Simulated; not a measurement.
The numbers below are computed, except where a source is named.
Ionisation ladder of neodymium, from Nd44+ to Nd59+. Each ion is in the ground configuration listed by NIST, and IE = E(next ion) - E(this ion), with E = 0 for the bare nucleus. Code: a radial shooting solver on a logarithmic mesh with Libxc functionals. Model: Dirac Kohn-Sham, exchange-only PBE, spin-unpolarised, spherical densities, finite nucleus; open shells fill j = l - 1/2 first; Fermi nuclear charge, rms radius 4.9123 fm.

species  configuration  E (hartree)  IE, Delta-SCF (eV)  -e(HOMO) (eV)   HOMO  IE, NIST (eV)    kind  error (eV)
Nd44+     [Ne] 3s2 3p4   -7861.3894              3567.6         3519.4  3p3/2           3567  theory        +0.6
Nd45+     [Ne] 3s2 3p3   -7730.2842              3664.1         3615.8  3p3/2           3662  theory        +2.1
Nd46+     [Ne] 3s2 3p2   -7595.6297              3900.7         3850.2  3p1/2           3891  theory        +9.7
Nd47+     [Ne] 3s2 3p1   -7452.2824              4001.8         3951.2  3p1/2           3997  theory        +4.8
Nd48+         [Ne] 3s2   -7305.2203              4214.5         4167.5  3s1/2           4198  theory       +16.5
Nd49+         [Ne] 3s1   -7150.3384              4309.1         4261.6  3s1/2           4302  theory        +7.1
Nd50+             [Ne]   -6991.9828              9758.3         9626.7  2p3/2           9742  theory       +16.3
Nd51+     [He] 2s2 2p5   -6633.3719             10022.9         9890.3  2p3/2          10002  theory       +20.9
Nd52+     [He] 2s2 2p4   -6265.0364             10289.4        10155.9  2p3/2          10288  theory        +1.4
Nd53+     [He] 2s2 2p3   -5886.9085             10557.3        10423.2  2p3/2          10555  theory        +2.3
Nd54+     [He] 2s2 2p2   -5498.9334             11415.1        11270.5  2p1/2          11384  theory       +31.1
Nd55+     [He] 2s2 2p1   -5079.4378             11704.5        11559.8  2p1/2          11694  theory       +10.5
Nd56+         [He] 2s2   -4649.3049             12122.0        12005.5  2s1/2          12082  theory       +40.0
Nd57+         [He] 2s1   -4203.8302             12349.2        12237.3  2s1/2        12341.7  theory        +7.5
Nd58+             [He]   -3750.0068               50564          50073  1s1/2        50339.6  theory      +224.0
Nd59+              1s1   -1891.8287               51479          51046  1s1/2        51515.8  theory       -36.5

Reference values: NIST Atomic Spectra Database (exp. = measured, semi-emp. = semi-empirical, theory = theoretical value adopted there). The ionisation energy per charge of the ion left behind rises most, in proportion, at Nd58+ ([He]), from 212.92 to 857.01 eV. Spin polarisation and multiplet splitting are left out, so open shells lie too high by an amount that depends on their filling.

Beside tabulated values, note that spin-unpolarised runs miss the spin-polarisation part of the exchange energy of open shells.

Cost: 16 timed runs behind this needed 0.01 to 0.05 s of wall time each (median 0.03 s), on one thread (processor not recorded).
